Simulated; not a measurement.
Exchange energies: the exact (Fock) value of the Kohn-Sham orbitals and density-functional approximations, as 100 (|E| - |E exact|)/|E exact|, negative where the magnitude is too small. Species: Rg [Rn] 5f14 6d10 7s1; C4+ [He]. All-electron calculation, non-relativistic Kohn-Sham, r2SCAN, spin-polarised, spherical densities, point nucleus; meta-GGA in the generalised Kohn-Sham scheme. Program: a radial shooting solver on a logarithmic mesh with Libxc functionals. Every spin shell is full or empty, so the densities are truly spherical. Functionals are evaluated on that one density, not self-consistently.

functional,Rg,C4+
exact (hartree),-586.990,-3.52318
LDA,-3.31,-14.11
PBEsol,-1.60,-6.13
revPBE,-0.30,-0.35
RPBE,-0.27,-0.13
OPTX,+2.23,-0.42
AM05,-3.16,-10.89
B86b,-0.06,-0.86
TPSS,-0.53,+0.13
SCAN,-0.06,+0.14
TASK,-1.62,+0.14

Of two timed runs behind this, the shorter needed 0.05 s of wall time and the longer 0.29 s, on one thread (processor not recorded).
